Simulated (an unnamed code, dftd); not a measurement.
Reaction: H4SiO (hydroxysilane, SMILES O[SiH3]) → H3SiO (SMILES [SiH2]O, doublet) + H (doublet) (the H-Si bond breaks)
Each species at its own B3LYP-D3(BJ)/def2-TZVP minimum (unnamed code).

Wanted: bond dissociation energy (enthalpy at 298 K, B3LYP-D3(BJ) rigid-rotor harmonic-oscillator terms), in kcal/mol. Radicals and triplets start from unrestricted determinants; spin-orbit coupling is neglected. Correlated methods leave the cores frozen. Rows without X2C or -DK are non-relativistic. CBS(X,Y): correlation extrapolated as X^-3, Hartree-Fock from the larger set (Q,5: extrapolated as (X+1)exp(-9√X)). A bracket is a step between two methods taken in the basis named. Functionals run without relativity, which enters their misses. 'core' is core correlation in cc-pwCVTZ (1s frozen past Ne), 'X2C' scalar relativity in cc-pVTZ-DK, both at CCSD(T). For partners of very few electrons the exact lower level stands in for a higher one.

Compared with CCSD(T)/CBS(cc-pV(Q+d)Z,cc-pV(5+d)Z) + [CCSDT(Q) - CCSD(T)]/cc-pV(T+d)Z + core + X2C (unnamed code): 92.9 kcal/mol.

Costs are rough ratios of core time, to one figure, on one kind of shared machine, summed over the single points of the molecules; atoms, geometries and frequencies are left out. The first row took roughly 7 core seconds; short runs hold start-up time.

| level | program | cost relative to the first row |
|---|---|---|
| PBE-D4/def2-TZVPD | unnamed code + dftd4 | 1 |
| PBE/def2-TZVPD | unnamed code | 1 |
| B3LYP/def2-TZVPD | unnamed code | 1 |
| CCSD(T)/cc-pV(T+d)Z | unnamed code | 5 |
| CCSDT(Q)/cc-pV(D+d)Z | unnamed code | 40 |
| CCSDT(Q)/cc-pV(T+d)Z | unnamed code | 1000 |

**Question.** Among the rows that cost no more than CCSD(T)/cc-pV(T+d)Z, which comes nearest?

**Answer.** CCSD(T)/cc-pV(T+d)Z.
```
level                 difference (kcal/mol)
--------------------  ---------------------
PBE-D4/def2-TZVPD                      -7.1
PBE/def2-TZVPD                         -7.3
B3LYP/def2-TZVPD                       -2.5
CCSD(T)/cc-pV(T+d)Z                    -1.0
CCSDT(Q)/cc-pV(D+d)Z                   -3.8
CCSDT(Q)/cc-pV(T+d)Z                   -1.1
```
